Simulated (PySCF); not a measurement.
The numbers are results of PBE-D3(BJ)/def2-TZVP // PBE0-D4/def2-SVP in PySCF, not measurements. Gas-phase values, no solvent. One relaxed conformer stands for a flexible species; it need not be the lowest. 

Reference species: [In(H)3(S(CH3)2)] (neutral, multiplicity 1).

```yaml
S1 oscillator strength: 0.001
HOMO–LUMO gap: 5.29 eV
```

Changed species: [In(H)3(NCH)] (adduct with NCH; the reference has adduct with S(CH3)2).

**Question.** What does the change do to the S1 oscillator strength and HOMO–LUMO gap?

**Answer.** the S1 oscillator strength stays essentially unchanged; the HOMO–LUMO gap decreases by 1.16 eV, to 4.13 eV.
